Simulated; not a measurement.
Values are calculated unless marked as measured or tabulated.
Species: Ce I. Configuration: [Xe] 4f(up 0.625, down 0.375) 5d(up 0.5, down 0.5) 6s2 (fractional occupations, a model configuration).

Code: a radial shooting solver on a logarithmic mesh with Libxc functionals. Model: non-relativistic Kohn-Sham, BLYP, spin-polarised, spherical densities, point nucleus; relativity is left out, which matters for an element this heavy.

Energy parts (eV):
part                      energy
total                 -233198.79
kinetic                233131.64
electron-nucleus      -552023.50
Hartree                 91214.70
exchange-correlation    -5521.63

Orbitals (lengths in bohr, moments of r in powers of bohr; <r^-3> diverges for s and p1/2):
orbital,occ.,eigenvalue (eV),<r^-3>,<r^4>
1s up,1,-38304.88,-,2.122e-06
1s down,1,-38304.88,-,2.122e-06
2s up,1,-5955.741,-,0.0003676
2s down,1,-5955.740,-,0.0003676
2p up,3,-5633.414,6534,0.0002367
2p down,3,-5633.414,6534,0.0002367
3s up,1,-1280.864,-,0.01450
3s down,1,-1280.784,-,0.01450
3p up,3,-1141.477,1277,0.01356
3p down,3,-1141.403,1277,0.01356
3d up,5,-881.7463,212.9,0.01035
3d down,5,-881.6917,212.9,0.01035
4s up,1,-257.0795,-,0.3669
4s down,1,-256.8789,-,0.3669
4p up,3,-205.0847,274.3,0.4316
4p down,3,-204.8842,274.3,0.4316
4d up,5,-113.8992,37.85,0.6570
4d down,5,-113.6999,37.85,0.6573
4f up,0.625,-8.7715,4.710,5.062
4f down,0.375,-8.5962,4.700,5.150
5s up,1,-36.9747,-,11.81
5s down,1,-36.8741,-,11.85
5p up,3,-22.8287,40.37,20.05
5p down,3,-22.7497,40.23,20.15
5d up,0.5,-3.5237,2.559,181.4
5d down,0.5,-3.4944,2.539,183.8
6s up,1,-3.3643,-,856.7
6s down,1,-3.3566,-,860.5

The highest occupied level is 6s down at -3.357 eV. Spin moment in Bohr magnetons: 0.25. The electron density at the nucleus is 1.384e+05 e/bohr^3.

The run behind this took 0.27 s of wall time on one thread (processor not recorded).
